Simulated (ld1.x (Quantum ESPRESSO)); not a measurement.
## Pseudopotential generation for holmium (Ho): PAW, PBE, fully relativistic.

Input for ld1.x (Quantum ESPRESSO) 7.5:

```
&input
   title='Ho', zed=67., rel=2, dft='PBE', iswitch=3,
   config='[Xe] 4f10 5d1.5 6s1.5 6p0', rel_dist='average',
   nld=5, rlderiv=3.95, eminld=-6.0, emaxld=5.0, deld=0.02
 /
 &inputp
   pseudotype=3, lpaw=.true., tm=.true., lloc=-2, rcloc=2.15,
   nlcc=.true.,
   which_augfun='PSQ', rmatch_augfun_nc=.true.,
   file_pseudopw='Ho.UPF', file_wfcaegen='ae.wfc', file_wfcncgen='nc.wfc', file_beta='beta', file_chi='chi', file_wfcusgen='us.wfc'
 /
6
5S  1  0   2.00   0.00  1.90  2.30  0.0
6S  2  0   1.50   0.00  1.90  2.30  0.0
5P  2  1   6.00   0.00  2.70  3.10  0.0
6P  3  1   0.00   0.00  2.70  3.10  0.0
5D  3  2   1.50   0.00  3.05  3.65  0.0
5D  3  2   0.00   3.35  3.05  3.65  0.0
 &test
   configts(1)='5s2 5p6 5d1.5 6s1.5 6p0'
 /
```

Command:

```bash
ld1.x < Ho.in > Ho.out
```

Output (shortened: banner, matrices, multipoles, cross overlaps and the repeated all-electron block are left out):

```
Program LD1 v.7.5
     --------------------------- All-electron run ----------------------------

     Ho
     dirac relativistic calculation

     atomic number is 67.00
     dft =PBE   lsd =0 sic =0 latt =0  beta=0.20 tr2=1.0E-14
     Exchange-correlation= PBE
                           (   1   4   3   4   0   0   0)
     mesh =1265 r(mesh) =  99.01857 a.u. xmin = -7.00 dx = 0.01250
     1 Ry =  13.60569312 eV, c = 137.03599908

     n l j   nl                  e(Ry)          e(Ha)          e(eV)
     Spin orbit split results
     1 0 0.5 1S 1( 2.00)     -4074.9744     -2037.4872    -55442.8508
     2 0 0.5 2S 1( 2.00)      -681.6108      -340.8054     -9273.7872
     2 1 0.5 2P 1( 2.00)      -648.6954      -324.3477     -8825.9501
     2 1 1.5 2P 1( 4.00)      -585.7120      -292.8560     -7969.0171
     3 0 0.5 3S 1( 2.00)      -152.6510       -76.3255     -2076.9225
     3 1 0.5 3P 1( 2.00)      -138.2645       -69.1323     -1881.1845
     3 1 1.5 3P 1( 4.00)      -125.1107       -62.5553     -1702.2174
     4 0 0.5 4S 1( 2.00)       -30.5510       -15.2755      -415.6677
     4 1 0.5 4P 1( 2.00)       -24.8375       -12.4188      -337.9317
     4 1 1.5 4P 1( 4.00)       -21.8779       -10.9389      -297.6635
     3 2 1.5 3D 1( 4.00)      -100.4707       -50.2353     -1366.9731
     3 2 2.5 3D 1( 6.00)       -97.5977       -48.7988     -1327.8838
     5 0 0.5 5S 1( 2.00)        -3.9398        -1.9699       -53.6033
     5 1 0.5 5P 1( 2.00)        -2.3698        -1.1849       -32.2423
     5 1 1.5 5P 1( 4.00)        -1.9802        -0.9901       -26.9419
     4 2 1.5 4D 1( 4.00)       -12.4742        -6.2371      -169.7207
     4 2 2.5 4D 1( 6.00)       -11.9355        -5.9677      -162.3901
     4 3 2.5 4F 1( 4.29)        -0.6788        -0.3394        -9.2355
     4 3 3.5 4F 1( 5.71)        -0.6022        -0.3011        -8.1936
     5 2 1.5 5D 1( 0.60)        -0.1474        -0.0737        -2.0061
     5 2 2.5 5D 1( 0.90)        -0.1275        -0.0637        -1.7346
     6 0 0.5 6S 1( 1.50)        -0.3036        -0.1518        -4.1311
     6 1 0.5 6P 1( 0.00)        -0.1052        -0.0526        -1.4313
     6 1 1.5 6P 1( 0.00)        -0.0868        -0.0434        -1.1815
     Averaged results
     1 0     1S 1( 2.00)     -4074.9744     -2037.4872    -55442.8508
     2 0     2S 1( 2.00)      -681.6108      -340.8054     -9273.7872
     2 1     2P 1( 6.00)      -606.7064      -303.3532     -8254.6615
     3 0     3S 1( 2.00)      -152.6510       -76.3255     -2076.9225
     3 1     3P 1( 6.00)      -129.4953       -64.7476     -1761.8731
     4 0     4S 1( 2.00)       -30.5510       -15.2755      -415.6677
     4 1     4P 1( 6.00)       -22.8644       -11.4322      -311.0862
     3 2     3D 1(10.00)       -98.7469       -49.3734     -1343.5195
     5 0     5S 1( 2.00)        -3.9398        -1.9699       -53.6033
     5 1     5P 1( 6.00)        -2.1101        -1.0550       -28.7087
     4 2     4D 1(10.00)       -12.1510        -6.0755      -165.3223
     4 3     4F 1(10.00)        -0.6350        -0.3175        -8.6401
     5 2     5D 1( 1.50)        -0.1355        -0.0677        -1.8432
     6 0     6S 1( 1.50)        -0.3036        -0.1518        -4.1311
     6 1     6P 1( 0.00)        -0.0930        -0.0465        -1.2648

     final scf error:  2.5E-15 reached in  26 iterations

     Etot =  -25256.513238 Ry,  -12628.256619 Ha, -343632.368476 eV

     Ekin =   27795.659230 Ry,   13897.829615 Ha,  378179.209634 eV
     Encl =  -62362.184000 Ry,  -31181.092000 Ha, -848480.737980 eV
     Eh   =    9852.917317 Ry,    4926.458659 Ha,  134055.769387 eV
     Exc  =    -542.905786 Ry,    -271.452893 Ha,   -7386.609518 eV

     normalization and overlap integrals

     s(1S/1S) =  1.000000  <r> =   0.0207  <r2> =    0.0006  r(max) =   0.0132
     s(2S/2S) =  1.000000  <r> =   0.0875  <r2> =    0.0091  r(max) =   0.0749
     s(2P/2P) =  1.000000  <r> =   0.0729  <r2> =    0.0066  r(max) =   0.0569
     s(2P/2P) =  1.000000  <r> =   0.0801  <r2> =    0.0078  r(max) =   0.0621
     s(3S/3S) =  1.000000  <r> =   0.2294  <r2> =    0.0603  r(max) =   0.2113
     s(3P/3P) =  1.000000  <r> =   0.2191  <r2> =    0.0559  r(max) =   0.1985
     s(3P/3P) =  1.000000  <r> =   0.2327  <r2> =    0.0628  r(max) =   0.2113
     s(4S/4S) =  1.000000  <r> =   0.5182  <r2> =    0.3034  r(max) =   0.4821
     s(4P/4P) =  1.000000  <r> =   0.5278  <r2> =    0.3173  r(max) =   0.4881
     s(4P/4P) =  1.000000  <r> =   0.5586  <r2> =    0.3551  r(max) =   0.5131
     s(3D/3D) =  1.000000  <r> =   0.2054  <r2> =    0.0496  r(max) =   0.1687
     s(3D/3D) =  1.000000  <r> =   0.2096  <r2> =    0.0515  r(max) =   0.1708
     s(5S/5S) =  1.000000  <r> =   1.2605  <r2> =    1.7894  r(max) =   1.1278
     s(5P/5P) =  1.000000  <r> =   1.4162  <r2> =    2.2826  r(max) =   1.2310
     s(5P/5P) =  1.000000  <r> =   1.5212  <r2> =    2.6375  r(max) =   1.3104
     s(4D/4D) =  1.000000  <r> =   0.5882  <r2> =    0.4016  r(max) =   0.5196
     s(4D/4D) =  1.000000  <r> =   0.5990  <r2> =    0.4165  r(max) =   0.5261
     s(4F/4F) =  1.000000  <r> =   0.7902  <r2> =    0.8267  r(max) =   0.5196
     s(4F/4F) =  1.000000  <r> =   0.8046  <r2> =    0.8622  r(max) =   0.5196
     s(5D/5D) =  1.000000  <r> =   2.9021  <r2> =   10.7184  r(max) =   1.8829
     s(5D/5D) =  1.000000  <r> =   3.0562  <r2> =   11.9490  r(max) =   1.9548
     s(6S/6S) =  1.000000  <r> =   3.9009  <r2> =   17.3709  r(max) =   3.2635
     s(6P/6P) =  1.000000  <r> =   5.4020  <r2> =   33.9311  r(max) =   4.3506
     s(6P/6P) =  1.000000  <r> =   5.8404  <r2> =   39.6594  r(max) =   4.6312

     ------------------------ End of All-electron run ------------------------

     --------------------- Generating PAW atomic setup --------------------

      Generating local potential from pseudized AE potential:
      Matching radius rcloc =   2.1500
      Enforcing V''(0)=0 (lloc=-2)

      Local pseudo, rcloc= 2.160 Estimated cut-off energy=     6.93 Ry

      Computing core charge for nlcc:

       r > 0.98 : true rho core
       r < 0.98 : rho core = a sin(br)/r    a=  23.26  b=   2.69

      Integrated core pseudo-charge :  12.30

     Fully relativistic calculation: |psi|^2

     Wfc 5S LC norm =  0.99969902 SC norm =  0.00030098 missing  0.00000000
     Speed at rcutus      0.398 a.u.,  v/c =  0.002901,  (v/c)^2 = -0.00000842

     Wfc 6S LC norm =  0.99997001 SC norm =  0.00002884 missing  0.00000115
     Speed at rcutus      0.467 a.u.,  v/c =  0.003409,  (v/c)^2 =  0.00001162

     Wfc 5P LC norm =  0.99976232 SC norm =  0.00023768 missing  0.00000000
     Speed at rcutus      0.177 a.u.,  v/c =  0.001291,  (v/c)^2 = -0.00000167

     Wfc 5P LC norm =  0.99979282 SC norm =  0.00020717 missing  0.00000001
     Speed at rcutus      0.202 a.u.,  v/c =  0.001473,  (v/c)^2 = -0.00000217

     Wfc 6P LC norm =  0.99998532 SC norm =  0.00001458 missing  0.00000009
     Speed at rcutus      0.309 a.u.,  v/c =  0.002257,  (v/c)^2 =  0.00000509

     Wfc 6P LC norm =  0.99998738 SC norm =  0.00001072 missing  0.00000190
     Speed at rcutus      0.267 a.u.,  v/c =  0.001952,  (v/c)^2 =  0.00000381

     Wfc 5D LC norm =  0.99993663 SC norm =  0.00006336 missing  0.00000001
     Speed at rcutus      0.262 a.u.,  v/c =  0.001911,  (v/c)^2 =  0.00000365

     Wfc 5D LC norm =  0.99994241 SC norm =  0.00005607 missing  0.00000151
     Speed at rcutus      0.275 a.u.,  v/c =  0.002008,  (v/c)^2 =  0.00000403
      Wfc-us  5S rcutus= 2.329  Estimated cut-off energy=    10.52 Ry
      Wfc-us  6S rcutus= 2.329  Estimated cut-off energy=    21.44 Ry
      Wfc-us  5P rcutus= 3.066  Estimated cut-off energy=     9.57 Ry
      Wfc-us  5P rcutus= 3.066  Estimated cut-off energy=     9.43 Ry
      Wfc-us  6P rcutus= 3.066  Estimated cut-off energy=     7.36 Ry
      Wfc-us  6P rcutus= 3.066  Estimated cut-off energy=    17.71 Ry
      Wfc-us  5D rcutus= 3.652  Estimated cut-off energy=     8.67 Ry
      Wfc-us  5D rcutus= 3.652  Estimated cut-off energy=     8.64 Ry
      Wfc-us  5D rcutus= 3.652  Estimated cut-off energy=    12.91 Ry
      Wfc-us  5D rcutus= 3.652  Estimated cut-off energy=    12.72 Ry

     Required augmentation: PSQ   radius:    3.650000

     Q pseudized with Bessel functions
     Expected ecutrho=      70.2144 due to l1=  0   l2=  2

     Estimated PAW energy = -605.579378 Ryd

     ------------------- End of pseudopotential generation -------------------

     Computing logarithmic derivative in   3.96132

       Warning: n=3, l=1 expected 1 nodes, found 0
       Setting wfc to zero for this iteration
       (This warning will only be printed once per wavefunction)

       Zero norm: self consistency problem; state:  7 (l=  1, j=0.5)
     Computing logarithmic derivative in   3.96132
     Computing the partial wave expansion
     R is outside the sphere for l=    0 j= 0.50
     R is outside the sphere for l=    0 j= 0.50
     R is outside the sphere for l=    1 j= 0.50
     R is outside the sphere for l=    1 j= 0.50
     R is outside the sphere for l=    1 j= 1.50
     R is outside the sphere for l=    1 j= 1.50
     R is outside the sphere for l=    2 j= 1.50
     R is outside the sphere for l=    2 j= 1.50
     R is outside the sphere for l=    2 j= 2.50
     R is outside the sphere for l=    2 j= 2.50

     ---------------------- Testing the pseudopotential ----------------------

     Ho
     dirac relativistic calculation

     atomic number is 67.00   valence charge is 11.00
     dft = SLA  PW   PBX  PBC   lsd =0 sic =0 latt =0  beta=0.20 tr2=1.0E-14
     mesh =1265 r(mesh) =  99.01857 xmin = -7.00 dx = 0.01250

     n l  j  nl             e AE (Ry)       e PS (Ry)    De AE-PS (Ry)
     1 0 0.5 5S   1( 2.00)       -3.93977       -3.93977       -0.00000
     2 1 0.5 5P   1( 2.00)       -2.36976       -2.36976        0.00000
     2 1 1.5 5P   1( 4.00)       -1.98020       -1.98020        0.00000
     3 2 1.5 5D   1( 0.60)       -0.14744       -0.14744        0.00000
     3 2 2.5 5D   1( 0.90)       -0.12749       -0.12749        0.00000
     2 0 0.5 6S   1( 1.50)       -0.30363       -0.30363        0.00000
     3 1 0.5 6P   1( 0.00)       -0.10520       -0.10520        0.00000
     3 1 1.5 6P   1( 0.00)       -0.08684       -0.08684        0.00000

     eps = 3.0E-15  iter =  3

     Etot =  -25256.513238 Ry,  -12628.256619 Ha, -343632.368476 eV
     Etotps =  -605.579376 Ry,    -302.789688 Ha,   -8239.327156 eV

     Ekin =     161.500847 Ry,      80.750423 Ha,    2197.330960 eV
     Encl =    -283.533227 Ry,    -141.766613 Ha,   -3857.666074 eV
     Ehrt =      59.358791 Ry,      29.679395 Ha,     807.617493 eV
     Ecxc =    -542.905787 Ry,    -271.452894 Ha,   -7386.609535 eV
     (Ecc =     -23.579142 Ry,     -11.789571 Ha,    -320.810576 eV)

     ---------------------- End of pseudopotential test ----------------------
```

Generation and configuration tests took about 2.6 s on one core of a shared server CPU.
